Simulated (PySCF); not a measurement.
# Ionisation energy of Ds⁹⁴⁺ by level of theory

Ds⁹⁴⁺ [Ne] 3s2 3p4 [3p1/2^2 3p3/2^2, M_J = 2] → Ds⁹⁵⁺ [Ne] 3s2 3p3 [3p1/2^2 3p3/2^1, M_J = 3/2], as a difference of total energies. Computed with PySCF 2.14 in an even-tempered Gaussian basis (17 s from 45 bohr⁻², ratio 2.4; 15 p from 59 bohr⁻², ratio 2.4; 4 d from 200 bohr⁻², ratio 2.6; 4 f from 300 bohr⁻², ratio 2.6), with the two-component X2C-1e Hamiltonian. Correlated levels: 1s2 frozen; the 44 highest virtual spinors dropped. "Screened" scales the spin-orbit matrix elements by Boettger's factors to mimic the two-electron term; Breit and QED terms are absent.

```
                    method  ionisation energy (eV)
           GHF (spin-free)                 15890.7
          GMP2 (spin-free)                 15892.4
 GHF (screened spin-orbit)                 15274.0
GMP2 (screened spin-orbit)                 15274.9
```

Breit and QED terms and the two-electron picture change are absent.

The spin-free rows relax to the high-spin LS determinant and lack the spin-orbit shift.

The labels give the starting determinants; with spin-orbit coupling the two ends relaxed to ⟨J²⟩ = 6.00, ⟨L²⟩ = 3.57, ⟨S²⟩ = 1.59 and ⟨J²⟩ = 3.75, ⟨L²⟩ = 2.82, ⟨S²⟩ = 1.60.

For comparison: 15300 ± 400 eV (theoretical estimate listed by NIST; NIST Atomic Spectra Database, ionization energies).
